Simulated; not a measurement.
Isolated molecules relaxed with PBE0-D4/def2-TZVP; ΔE leaves out vibrations. CCSD(T)/CBS is the MP2 limit (def2-TZVPP, def2-QZVPP) plus CCSD(T) − MP2 in def2-TZVPP, frozen cores. This one scheme is used for every species. Functionals use def2-TZVPP. B3LYP here is the variant with VWN-RPA as its local correlation; programs differ in this. HSE06 is defined as in plane-wave codes. def2 core potentials past Kr. For I, Ti outer-core shells are correlated without core-valence functions, which leaves a few kJ/mol of doubt a bond. Scalar relativity is left out up to krypton. One conformer a species, not always the lowest.

Reaction (ligand exchange at a Ti–S bond): `C[S][Ti]([Cl])([Cl])[Cl]` + HI → `[Cl][Ti]([Cl])([Cl])[I]` + CH₃SH

```csv
level,ΔE (kJ/mol),difference from CCSD(T)/CBS
LDA (SPW92),-34.6,5.4
PBE-D4,-36.2,3.8
revPBE-D4,-33.1,6.9
BLYP-D4,-33.8,6.2
r2SCAN-D4,-37.9,2.1
B97M-V,-33.2,6.8
PBE0-D4,-38.3,1.7
B3LYP-D4,-36.5,3.5
HSE06-D4,-38.8,1.2
BHLYP-D4,-40.6,-0.6
ωB97X-V,-36.2,3.8
ωB97M-V,-35.7,4.3
B2PLYP,-45.9,-5.9
PBE-QIDH,-46.1,-6.1
PBE,-39.7,0.3
revPBE,-41.8,-1.8
BLYP,-40.7,-0.7
PBE0,-41.5,-1.5
B3LYP,-41.7,-1.7
r2SCANh,-40.1,-0.1
r2SCAN0,-41.1,-1.1
HSE06,-41.7,-1.7
BHLYP,-42.8,-2.8
CAM-B3LYP,-38.5,1.5
LC-ωPBE,-38.4,1.6
RPA@PBE/def2-TZVPP,-38.1,1.9
HF/def2-SVP,-38.3,1.7
MP2/def2-SVP,-44.6,-4.6
CCSD/def2-SVP,-31.0,9.0
CCSD(T)/def2-SVP,-34.3,5.7
HF/def2-TZVPP,-47.1,-7.1
MP2/def2-TZVPP,-48.6,-8.6
SCS-MP2/def2-TZVPP,-45.5,-5.5
CCSD/def2-TZVPP,-36.9,3.1
CCSD(T)/def2-TZVPP,-38.2,1.8
HF/def2-QZVPP,-48.7,-8.7
SCS-MP2/def2-QZVPP,-46.8,-6.8
HF/CBS(def2),-48.9,-8.9
MP2/CBS(def2),-50.4,-10.4
CCSD/CBS(def2),-38.7,1.3
CCSD(T)/CBS,-40.0,0
```

Largest T1 diagnostic among the species: 0.026, so the coupled-cluster value is less sure than usual.

At CCSD(T), def2-SVP lies +5.7 kJ/mol from the extrapolated value and def2-TZVPP +1.8 kJ/mol. The D4 term adds +5.1 kJ/mol with B3LYP and +3.2 kJ/mol with PBE0; it sums over pairs of atoms, weighted by their polarisabilities, and B3LYP, whose exchange is more repulsive, gets the larger term. Leaving LDA and LC-ωPBE aside and taking each functional with its dispersion term where it has one, the values spread over 13.0 kJ/mol, from PBE-QIDH to revPBE-D4. LDA lies +5.0 kJ/mol from PBE without D4.

CCSD(T)/CBS has its own doubt, a few kJ/mol and more with outer-core shells, so smaller differences from it don't rank the levels.

Wall times of runs on species here (2 to 9 atoms): BLYP-D4/def2-TZVPP single point (4 runs), 0.3 to 3 s each; PBE0-D4/def2-TZVPP single point (4 runs), 0.35 to 6 s each; r2SCAN-D4/def2-TZVPP single point (4 runs), 0.65 to 7.5 s each; B97M-V/def2-TZVPP single point (4 runs), 0.9 to 13 s each; PBE0-D4/def2-TZVP relaxation (4 runs), 2 to 30 s each; CCSD(T)/def2-TZVPP single point (4 runs), 0.8 s to 5.7 min each. They ran on 2 to 8 threads of various Arm Neoverse and Intel Xeon processors (where recorded). Some hosts were shared, and the program was a development build.
